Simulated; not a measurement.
Reactions of C2H6ClGaO, SMILES `C[O][Ga]([CH3])[Cl]`.

Gas-phase electronic energies from the program, PBE0-D4/def2-TZVP geometries. CCSD(T)/CBS is the MP2 limit (def2-TZVPP, def2-QZVPP) plus CCSD(T) − MP2 in def2-TZVPP, frozen cores. This one scheme is used for every species, atoms too. DFT in def2-TZVPP. No spin–orbit coupling; open shells (•) take unrestricted orbitals. Spin–orbit coupling would lower the free atoms: a little for C, Cl, O; clearly for Ga. Bonds to Ga are less sure, by a few kJ/mol each and by 10 to 20 or more in all where they break to atoms, as the def2 sets lack core-valence functions. Scalar relativity is left out up to krypton. One conformer a species, not always the lowest.

```tsv
reaction	B97M-V (kJ/mol)	ωB97X-V (kJ/mol)
`C[O][Ga]([CH3])[Cl]` + `C#N` → `[CH3][Ga]([Cl])[C]#N` + CH₃OH	16	13
`C[O][Ga]([CH3])[Cl]` + H–F → `C[O][Ga]([CH3])[F]` + HCl	27	27
`C[O][Ga]([CH3])[Cl]` + HCl → `[CH3][Ga]([Cl])[Cl]` + CH₃OH	-68	-66
`C[O][Ga]([CH3])[Cl]` + H₂ → `[CH3][GaH][Cl]` + CH₃OH	31	37
`C[O][Ga]([CH3])[Cl]` + NH₃ → `C[O][Ga]([CH3])[NH2]` + HCl	94	85
`C[O][Ga]([CH3])[Cl]` + H₂ → `C[O][GaH][CH3]` + HCl	99	105
`C[O][Ga]([CH3])[Cl]` + H₂S → `C[O][Ga]([CH3])[SH]` + HCl	31	31
`C[O][Ga]([CH3])[Cl]` + propane → `C[CH](C)[Ga]([CH3])[Cl]` + CH₃OH	87	81
`C[O][Ga]([CH3])[Cl]` → 2 C• + Cl• + Ga• + 6 H• + O•	3942	3944
`C[O][Ga]([CH3])[Cl]` → Cl• + `C[O][Ga][CH3]`•	450	452
```

Q: Give the CCSD(T)/CBS values in the same order. (Estimate.)

A: the program gave: 14, 36, -64, 42, 80, 108, 27, 73, 3948, 456 kJ/mol.

Largest T1 diagnostic: 0.016, for `C[O][Ga][CH3]`•.

Wall times of runs on species here (2 to 16 atoms): PBE0-D4/def2-TZVPP single point (18 runs), 0.05 to 18 s each on 2 to 4 threads, plus one NVIDIA H100 GPU for 3 of the runs; PBE0-D4/def2-TZVP vibrational analysis (18 runs), 0.15 s to 3.4 min each on 2 to 4 threads, plus one NVIDIA H100 GPU for 4 of the runs. They ran on various AMD EPYC and Arm Neoverse processors (where recorded). Some hosts and some GPUs were shared, so the times are rough. The program was a development build.
